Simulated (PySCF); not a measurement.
## Spin–spin coupling constants

Cartesian coordinates in Å; atom numbers follow the order of the lines, from 1:
```xyz
18

Zn    1.6711    0.1809    1.0294
C     2.1446    0.7236    2.8548
C     0.9212    1.0129    3.7212
Br    0.9424   -2.0510    0.2305
Zn    0.0521   -0.8056   -1.7132
C    -1.2180   -1.1847   -3.1667
C    -2.4876   -0.3386   -3.1262
Br    1.2435    1.3121   -1.1203
H     2.7441   -0.0915    3.2944
H     2.8055    1.6042    2.8009
H     0.2593    0.1354    3.8066
H     1.2008    1.3014    4.7496
H     0.3097    1.8354    3.3158
H    -1.4635   -2.2593   -3.1277
H    -0.6828   -1.0263   -4.1188
H    -2.2684    0.7404   -3.1706
H    -3.0723   -0.5091   -2.2077
H    -3.1582   -0.5632   -3.9743
```

Couplings: PBE/pcJ-1 (pcSseg-1 on Br, pcSseg-1 on Zn) (without the spin–dipole term) in PySCF, geometry PBE0-D3(BJ)/def2-SVP; gas phase, one conformer, non-relativistic. Couplings are averaged over pairs made equivalent by symmetry, fast rotation or ring inversion, so a value needn't be that of the named pair in this geometry, while other rotamers aren't included; one pair stands for each set, and the list holds those of at least 1.5 Hz over up to four bonds.

Isotopes: ¹³C, ¹H.

```json
{"pair": "C2, C3", "bonds": "1", "J (Hz)": "?"}
{"pair": "C2, H9", "bonds": "1", "J (Hz)": "?"}
{"pair": "C3, H11", "bonds": "1", "J (Hz)": "120.5"}
{"pair": "C2, H11", "bonds": "2", "J (Hz)": "-2.8"}
{"pair": "C3, H9", "bonds": "2", "J (Hz)": "-3.4"}
{"pair": "H9, H10", "bonds": "2", "J (Hz)": "-11.5"}
{"pair": "H11, H12", "bonds": "2", "J (Hz)": "-12.5"}
{"pair": "H9, H11", "bonds": "3", "J (Hz)": "8.9"}
```

Estimate the withheld couplings, with signs.

Results:


- ¹J(C2,C3) = 28.9 Hz (bond length 1.527 Å)
- ¹J(C2,H9) = 123.4 Hz (bond length 1.103 Å)

Relativistic effects of the heavier atoms present are left out.

Run time: the PySCF run behind this (18 atoms in its input) needed 81 s of wall time on 2 threads of AMD EPYC 7R43, with a peak memory of 2.9 GiB. The host was shared with other jobs.
